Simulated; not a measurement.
Reactions of `[CH3][InH][Br]`.

Isolated molecules relaxed with PBE0-D4/def2-TZVP; ΔE leaves out vibrations. CCSD(T)/CBS is the MP2 limit (def2-TZVPP, def2-QZVPP) plus CCSD(T) − MP2 in def2-TZVPP, frozen cores. This one scheme is used for every species. Functionals use def2-TZVPP. B3LYP here is the variant with VWN-RPA as its local correlation; programs differ in this. Elements past krypton have def2 core potentials. For Br, Ga, I, In, Na, Sn outer-core shells are correlated without core-valence functions, which leaves a few kJ/mol of doubt a bond. Scalar relativity is left out up to krypton. Each species was taken in one conformer, which may not be the lowest.

```csv
reaction,B3LYP-D4 (kJ/mol),B2PLYP (kJ/mol),HF/CBS(def2) (kJ/mol),ωB97X-V (kJ/mol)
`[CH3][InH][Br]` + `[OH][SnH2][AlH2]` → `[OH][InH][Br]` + `[CH3][SnH2][AlH2]`,-5,-7,-3,-7
`[CH3][InH][Br]` + `[SH][GaH][Cl]` → `[CH3][In]([Cl])[Br]` + `[SH][GaH2]`,0,0,-1,2
`[CH3][InH][Br]` + `O=C=C(O)F` → `[CH3][In]([OH])[Br]` + `O=C=CF`,-112,-121,-116,-110
`[CH3][InH][Br]` + `CC1OB1N` → `[CH3][In]([NH2])[Br]` + `CC1BO1`,93,87,98,90
`[CH3][InH][Br]` + `CO[SiH](N)F` → `C[O][InH][CH3]` + `N[SiH](F)Br`,134,135,167,133
`[CH3][InH][Br]` + CH₃NH₂ → `C[NH][InH][CH3]` + HBr,138,137,167,139
`[CH3][InH][Br]` + `FC(I)O[SiH3]` → `[SiH3][O][InH][Br]` + `CC(F)I`,-78,-85,-97,-83
`[CH3][InH][Br]` + `[Na][Br]` → `[Br][InH][Br]` + `[CH3][Na]`,143,149,174,160
`[CH3][InH][Br]` + `C=C(C)F` → `C=[C](F)[InH][CH3]` + `CBr`,209,210,232,210
`[CH3][InH][Br]` + `N=CCl` → `C/N=C/Cl` + `[Br][InH2]`,43,47,36,43
```

Q: Give the CCSD(T)/CBS values in the same order. (Best estimate.)

A: the program gave: -11, -2, -127, 78, 130, 133, -92, 152, 209, 53 kJ/mol.

Largest T1 diagnostic: 0.016, for `O=C=C(O)F`.

Wall-clock times of runs on species here (2 to 12 atoms): PBE0-D4/def2-TZVPP single point (31 runs), 0.5 to 13 s each on 2 to 4 threads; PBE0-D4/def2-TZVP vibrational analysis (30 runs), 3.5 s to 3.6 min each on 2 to 4 threads, plus one NVIDIA H100 GPU for one of the runs. They ran on various AMD EPYC, Arm Neoverse and Intel Xeon processors (where recorded). Some hosts and some GPUs were shared with other jobs. The program was a development build.
